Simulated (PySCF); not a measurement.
# Structure from NMR data

Molecular formula: C₅H₈FN. Simulated spectra:

¹H NMR (500 MHz, computed): δ 10.78 (br s, 1H), 8.21 (m, 1H), 5.00 (m, 1H), 3.12 (m, 1H), 2.35 (m, 1H), 2.29 (m, 1H), 1.93 (m, 1H), 1.45 (m, 1H).

¹³C{¹H} NMR (computed): δ 177.3, 91.0, 52.8, 28.2, 12.9.

A single conformation, relativity neglected, no solvent. σ from GIAO-PBE0/pcSseg-1; GFN2-xTB structure; PySCF 2.14.

δ = σ(ref) − σ, references computed at the same level: ¹H (31.72 ppm) and ¹³C (186.93 ppm) against TMS.

Question: Choose the structure that fits.
A. CN1C=C(F)CC1
B. C/N=C1/CC[C@@H]1F
C. C/N=C(C)/C=C/F
D. [H]/N=C\[C@@H]1CC[C@H]1F
E. C=NC(=C)CCF

Answer: D. 

- The formula gives 2 degrees of unsaturation (1 ring in the answer).
- 5 carbon signals for 5 carbons: no two carbons are equivalent.
- Carbon types of the structure: 3 × CH, 2 × CH2, leaving 1 H on heteroatoms.
- δC 177.3: C=N carbon.
- δC 91.0: sp3 CH bonded to F; the inductive effect lowers its shielding.
- δC 52.8: sp3 CH in a ring; aliphatic region, no heteroatom directly attached.
- δC 28.2, 12.9: sp3 CH2 in a ring; aliphatic region, no heteroatom directly attached.
- δH 10.78: hydrogen on an imine nitrogen; labile proton, position sensitive to the medium.

The others: CN1C=C(F)CC1 would give 4 signals for carbon-bound and other non-exchanging H, not 7; C=NC(=C)CCF would give 6 signals for carbon-bound and other non-exchanging H, not 7; C/N=C(C)/C=C/F would give 4 signals for carbon-bound and other non-exchanging H, not 7; C/N=C1/CC[C@@H]1F would give 6 signals for carbon-bound and other non-exchanging H, not 7.

OH/NH shifts are gas-phase values; hydrogen bonding in solution moves them, usually downfield. Splittings by ¹⁹F in the carbon and heteronuclear signals aren't shown, as no couplings were computed. Shifts are as computed. Against solution values, carbons near 30 ppm lie about +3 ppm off and those near 130 ppm about +5 ppm (rms about the fit 2.1 ppm; single classes can miss by 10 ppm). Of 1328 compounds with measured shifts, 309 miss one by over three times the rms of a fit or turn the order of signals round; such compounds aren't used in these exercises. Signals without a measured value on file couldn't be tested in this way; 1H shifts scatter by 0.2 ppm about their fit, and single ones miss by 0.5 ppm. No couplings were computed; multiplicities are counted from neighbouring protons, with m where these are inequivalent, close in shift, in a saturated or five-membered ring or joined by F or P, and br s for small geminal =CH2 splittings.

Cost: 5 timed runs behind this (PBE0/pcSseg-1 NMR shielding; inputs of 15 atoms) took 14 to 66 s of wall time each (median 16 s), on one thread of various AMD EPYC and Arm Neoverse processors (where recorded). Some hosts were shared with other jobs, which can slow a run.
